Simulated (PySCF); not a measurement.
Cl$_{3}$La (SMILES [Cl][La]([Cl])[Cl]), singlet, geometry from GFN2-xTB (such geometries of metal compounds can be far from the true shape) (core potentials on La); PySCF with B3LYP/def2-SVP.

This input is right and runs as meant.

PySCF was given this input:
```python
from pyscf import gto, scf, dft

mol = gto.M(
    atom='''
La    0.193340   -0.190468   -0.615242
Cl   -1.969263   -0.822093    0.457095
Cl   -0.103013    2.176902    0.115127
Cl    1.424017   -0.716180    1.490647
''',
    basis='def2-svp',
    ecp={'La': 'def2-svp'},
    charge=0,
    spin=0,
    verbose=3,
)

mf = dft.RKS(mol)
mf.xc = 'b3lyp'
mf.kernel()
```

It converges to -1412.04509 Eh.

Edit:
```diff
     atom='''
-La    0.193340   -0.190468   -0.615242
-Cl   -1.969263   -0.822093    0.457095
-Cl   -0.103013    2.176902    0.115127
-Cl    1.424017   -0.716180    1.490647
+La    0.19334028   -0.19046844   -0.61524174
+Cl   -1.96926279   -0.82209264    0.45709470
+Cl   -0,10301305    2.17690188    0.11512742
+Cl    1.42401726   -0.71617979    1.49064724
 ''',
```

Question: What happens when this is run?

Answer: A coordinate of atom 3 has a decimal comma. The run doesn't converge: `SCF not converged.`.

Edit:
```diff
 mf = dft.RKS(mol)
-mf.xc = 'b3lyp'
+mf.xc = 'b3lpy'
 mf.kernel()
```

Question: What happens when this is run?

Answer: The functional is misspelt as b3lpy. The run stops with an error: `KeyError: "LibXCFunctional: name 'B3LPY' not found."`.

Edit:
```diff
 mf = dft.RKS(mol)
-mf.xc = 'b3lyp'
+mf.XC = 'b3lyp'
 mf.kernel()
```

Question: Predict the outcome of the edited job.

Answer: The functional was set on a name that is no attribute, so the default LDA ran. The run ends without an error, but with the wrong result: -1407.48114 Eh against -1412.04509 Eh for the correct input (4.56 Eh). Signs: functional in use LDA,VWN in place of b3lyp.
